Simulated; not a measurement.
All-electron atom: Sr III in [Kr].

Calculated with a radial shooting solver on a logarithmic mesh with Libxc functionals: Dirac Kohn-Sham, Wu-Cohen GGA, spin-unpolarised, spherical densities, finite nucleus; Fermi nuclear charge, rms radius 4.224 fm.

Energy parts (Ry):
total: -6357.16252
kinetic: 6548.29525
electron-nucleus: -15305.46524
Hartree: 2608.41842
exchange-correlation: -208.41095

Orbitals (lengths in bohr, moments of r in powers of bohr; r(max) is where P^2 peaks):
orbital,occ.,eigenvalue (Ry),r(max),<r^4>,small-component weight
1s1/2,2,-1171.696,0.02554,0.00001103,1.91e-02
2s1/2,2,-159.5199,0.1453,0.002122,3.83e-03
2p1/2,2,-145.3099,0.1136,0.001435,3.83e-03
2p3/2,4,-140.2812,0.1171,0.001574,3.73e-03
3s1/2,2,-25.53025,0.4360,0.1216,9.67e-04
3p1/2,2,-20.36739,0.4248,0.1327,9.15e-04
3p3/2,4,-19.59599,0.4338,0.1441,8.87e-04
3d3/2,4,-10.51976,0.3748,0.1844,7.71e-04
3d5/2,6,-10.38516,0.3775,0.1896,7.63e-04
4s1/2,2,-4.02248,1.189,6.602,1.84e-04
4p1/2,2,-2.74365,1.305,11.49,1.46e-04
4p3/2,4,-2.65594,1.332,12.46,1.41e-04

The highest occupied level is 4p3/2 at -36.136 eV. For comparison, the ionisation energy in NIST's Atomic Spectra Database is 42.884 eV (measured). In exact Kohn-Sham theory the highest level is minus the ionisation energy, but local and semilocal functionals leave it too shallow, through self-interaction and a potential that decays too fast; potentials with the right tail come closer. Summed over all electrons, <r^2> = 26.18 bohr^2, which gives a Langevin (diamagnetic) susceptibility term of -20.7 x 10^-6 cm^3/mol. The electron density at the nucleus is 6.092e+04 e/bohr^3. The density falls to 0.001 e/bohr^3 at r = 3.33 bohr.

Time and hardware: the calculation behind this needed 0.19 s on one thread (processor not recorded).
